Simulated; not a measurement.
Computed with an electronic-structure code on PBE0-D4/def2-TZVP structures; ΔE is electronic, products minus reactants. CCSD(T)/CBS adds triple-zeta CCSD(T) − MP2 to the extrapolated MP2 energy (def2 sets, frozen cores). DFT in def2-TZVPP. B3LYP here is the variant with VWN-RPA as its local correlation; programs differ in this. Each species was taken in one conformer, which may not be the lowest.

`[SiH3][S][AlH][SH]` + `NC[SiH3]` → `[SiH3]C[NH][AlH][SH]` + `[SiH3]S`  (ligand exchange at the Al–S bond)

```csv
level,ΔE (kcal/mol)
r2SCAN-D4,7.6
PBE0-D4,8.7
B3LYP-D4,6.2
ωB97X-V,7.1
B2PLYP,6.2
B3LYP,5.7
MP2/def2-TZVPP,7.3
CCSD(T)/def2-TZVPP,6.6
```

Q: What does CCSD(T)/CBS give? (An estimate is asked.)

A: the program gave: +7.5 kcal/mol. The listed levels differ from it by 0.1, 1.2, -1.3, -0.4, -1.3, -1.8, -0.2, -0.9 kcal/mol.

Largest T1 diagnostic among the species: 0.012.

From PBE to PBE0 (25 % exact exchange), in def2-TZVPP and without D4, ΔE moves by +0.7 kcal/mol.

CCSD(T)/CBS has its own doubt, a few kJ/mol and more with outer-core shells, so smaller differences from it don't rank the levels.

Wall-clock times of runs on species here (6 to 13 atoms): PBE0-D4/def2-TZVPP single point (4 runs), 1.9 to 6 s each on 2 to 4 threads; PBE0-D4/def2-TZVP vibrational analysis (3 runs), 28 s to 3.4 min each on 2 threads. They ran on Arm Neoverse V1 or Arm Neoverse V2 (where recorded). Some hosts were shared, and the program was a development build.
